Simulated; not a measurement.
Reactions of CH₆NOSb (`C[O][SbH][NH2]`).

Program: an electronic-structure code. Geometries: PBE0-D4/def2-TZVP. ΔE: electronic, gas phase. CCSD(T)/CBS adds triple-zeta CCSD(T) − MP2 to the extrapolated MP2 energy (def2 sets, frozen cores). This one scheme is used for every species, atoms too. Functionals use def2-TZVPP. No spin–orbit coupling; open shells (•) take unrestricted orbitals. Spin–orbit coupling would lower the free atoms: a little for C, O. Elements past krypton have def2 core potentials. For Ga, Sb outer-core shells are correlated without core-valence functions, so the limit isn't a true one: a few kJ/mol of doubt a bond, and 10 to 20 or more in all where bonds break to atoms. Scalar relativity is left out up to krypton. Each species was taken in one conformer, which may not be the lowest.

```
                                                                     reaction  ωB97M-V (kcal/mol)  CCSD/CBS(def2) (kcal/mol)  CCSD(T)/CBS(def2) (kcal/mol)
                            `C[O][SbH][NH2]` + `CCO` → `CC[O][SbH][O]C` + NH₃                -7.2                       -7.5                          -8.1
                                    `C[O][SbH][NH2]` → `[CH3][Sb]([NH2])[OH]`               -20.6                      -22.4                         -22.6
                                     `C[O][SbH][NH2]` → `[NH2][SbH2]` + `C=O`                31.5                       32.3                          32.9
                            `C[O][SbH][NH2]` + H₂S → `[NH2][SbH][SH]` + CH₃OH                -7.1                       -7.5                          -7.3
                      `C[O][SbH][NH2]` → `[CH2]` (triplet) + `[NH2][SbH][OH]`                92.8                       89.0                          91.7
`C[O][SbH][NH2]` + `[F][Ga]([F])[SH]` → `C[O][SbH][F]` + `[NH2][Ga]([F])[SH]`                -6.4                       -7.5                          -7.2
                                 `C[O][SbH][NH2]` → C• + 6 H• + N• + O• + Sb•               781.5                      769.2                         783.5
                            `C[O][SbH][NH2]` + SiH₄ → `C[O][SbH][SiH3]` + NH₃                -4.0                       -4.8                          -4.7
                                `C[O][SbH][NH2]` + H–F → `C[O][SbH][F]` + NH₃               -16.3                      -14.9                         -14.5
                                `C[O][SbH][NH2]` + H₂ → `[NH2][SbH2]` + CH₃OH                 1.5                        1.4                           3.1
```

Largest T1 diagnostic: 0.015, for `C=O`.

Wall-clock times of runs on species here (2 to 15 atoms): PBE0-D4/def2-TZVPP single point (19 runs), 0.05 to 8 s each on 2 to 4 threads, plus one NVIDIA H100 GPU for one of the runs; wB97M-V/def2-TZVPP single point (19 runs), 0.15 to 17 s each on 2 to 4 threads, plus one NVIDIA H100 GPU for one of the runs; PBE0-D4/def2-TZVP relaxation (19 runs), 0.15 s to 2 min each on 2 to 4 threads, plus one NVIDIA H100 GPU for one of the runs; PBE0-D4/def2-TZVP vibrational analysis (16 runs), 0.15 s to 2.7 min each on 2 to 4 threads. They ran on various AMD EPYC, Arm Neoverse and Intel Xeon processors (where recorded). Some hosts and some GPUs were shared with other jobs. The program was a development build.
